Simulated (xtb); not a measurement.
BiBr₂ (SMILES [Br][Bi+][Br]), charge +1, singlet, geometry from GFN2-xTB (such geometries of metal compounds can be far from the true shape), atoms displaced at random by about 0.06 Å a coordinate; GFN2-xTB (xtb).

A correct input:

The xtb input:
```
$ xtb mol.xyz --gfn 2 --chrg 1 --uhf 0 --opt --json

# file mol.xyz
3

Bi     0.69448928     0.37354879     0.26178886
Br    -1.09181803     0.90634341    -1.50231371
Br    -0.49409270    -1.72011349     1.00004788
```

It converges to -10.15483 Eh.

Edit:
```diff
-$ xtb mol.xyz --gfn 2 --chrg 1 --uhf 0 --opt --json
+$ xtb mol.xyz --gfn 2 --chrg 1 --uhf 0 --opt --iterations 3 --json
```

Task: Predict the outcome of the edited job.

Result: --iterations 3 is too few SCF cycles. The run doesn't converge: `-1- scf: Self consistent charge iterator did not converge`.

Edit:
```diff
-$ xtb mol.xyz --gfn 2 --chrg 1 --uhf 0 --opt --json
+$ xtb mol.xyz --gfn 3 --chrg 1 --uhf 0 --opt --json
```

Task: What happens when this is run?

Result: --gfn 3 names no method. The program accepts it and gives the same energy as the correct input, -10.15483 Eh, so here the slip does no harm.

Edit:
```diff
-$ xtb mol.xyz --gfn 2 --chrg 1 --uhf 0 --opt --json
+$ xtb mol.xyz --gfn 2 --chrg 1 --uhf 0 --opt --gnf2 --json
```

Task: What happens when this is run?

Result: An option is misspelt. The program ignores the option; the run is otherwise unchanged.
